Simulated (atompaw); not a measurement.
## PBEsol PAW (atompaw) dataset for americium, scalar-relativistic all-electron reference.

```
Element                 : americium
Generator               : atompaw 4.2.0.5
Type                    : PAW
Functional              : PBEsol
Relativity              : scalar-relativistic
Frozen core             : [Xe] 4f14 5d10
Valence charge          : 17
Reference configuration : 5f6 6s2 6p6 6d0 7s0 7p0 (charge +3)
Partial waves           : 6s (bound): rc 2.30 bohr; 7s (bound, empty): rc 2.90 bohr; 6p (bound): rc 1.80 bohr; 7p (bound, empty): rc 2.90 bohr; 6d (bound, empty): rc 2.90 bohr; 6d channel at 2.65 Ry: rc 2.75 bohr; 5f (bound): rc 1.15 bohr; 5f channel at -1 Ry: rc 2.90 bohr
Local potential         : vpsmatchnc scheme with l = 4 at -0.5 Ry, radius 1.95 bohr
Core correction         : smooth core density matched at 2.80 bohr
Augmentation charge     : besselshape compensation charge, radius 2.25 bohr; PAW radius 2.90 bohr; waves and projectors: custom rrkj gramschmidtortho
```

Results:

* Cutoffs needed: 110 Ry and 230 Ry (the cutoffs (Ry, on a coarse ladder) from which the occupation-weighted sum of valence levels, in a spherical-Bessel basis at the reference potential, stays within 10 and 1 mRy of its value at 400 Ry)
* Ghost test: ghost states, extra bound levels that the all-electron valence spectrum of the same l lacks: s at -174.0 eV, p at -74.4 eV; a true bound ghost makes a file unfit for plane-wave use (spherical-Bessel basis up to 400 Ry, 20 bohr box)
* Lowest eigenvalue of the overlap operator: 0.31 (s channel)
* Overlap eigenvalues printed by atompaw (projector basis): 0.185, 0.435, 0.488, 0.508, 56.8, 61.3, 313, 1.83e+05
* Share of each valence orbital outside the PAW sphere: 6s 0 %, 7s 58 %, 6p 3 %, 7p 83 %, 6d 25 %, 5f 1 %

Generation and tests took about 10 s on one core of a shared server CPU.
